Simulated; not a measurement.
Reaction (hydrogenolysis of the Si–Cl bond): `O[SiH](O)C[SiH](O)Cl` + H₂ → `O[SiH2]C[SiH](O)O` + HCl

Gas-phase electronic energies from the program, PBE0-D4/def2-TZVP geometries. CCSD(T)/CBS adds triple-zeta CCSD(T) − MP2 to the extrapolated MP2 energy (def2 sets, frozen cores). This one scheme is used for every species. Functionals use def2-TZVPP. B3LYP here is the variant with VWN-RPA as its local correlation; programs differ in this. One conformer a species, not always the lowest.

(1) Is it downhill or uphill in electronic energy at CCSD(T)/CBS, and by how much? (Estimate.)

(2) What do these levels give: PBE0-D4, ωB97X-V, PBE0, B3LYP, MP2/def2-QZVPP, SCS-MP2/def2-QZVPP? (Estimate.)

Largest T1 diagnostic among the species: 0.011.

## Answers

(1) Computed: Uphill: ΔE = +111.7 kJ/mol.

(2) The program gave: PBE0-D4 111.9, ωB97X-V 110.2, PBE0 104.3, B3LYP 98.2, MP2/def2-QZVPP 119.7, SCS-MP2/def2-QZVPP 111.0 kJ/mol.

In def2-TZVPP, CCSD(T) changes the Hartree–Fock value by +15.5 kJ/mol (the triples alone add +5.1 kJ/mol) and MP2 changes it by +26.0 kJ/mol. The D4 term adds +14.0 kJ/mol with B3LYP and +7.6 kJ/mol with PBE0; it sums over pairs of atoms, weighted by their polarisabilities, and B3LYP, whose exchange is more repulsive, gets the larger term.

Wall-clock times of runs on species here (2 to 14 atoms): CCSD(T)/def2-QZVPP single point (2 runs), 0.15 to 0.95 s each on 2 threads; PBE0-D4/def2-TZVP relaxation (4 runs), 0.15 to 84 s each on 2 threads, plus one NVIDIA H100 GPU for 2 of the runs. The processor was AMD EPYC 7R13 (where recorded). Some hosts and some GPUs were shared, so the times are rough. The program was a development build.
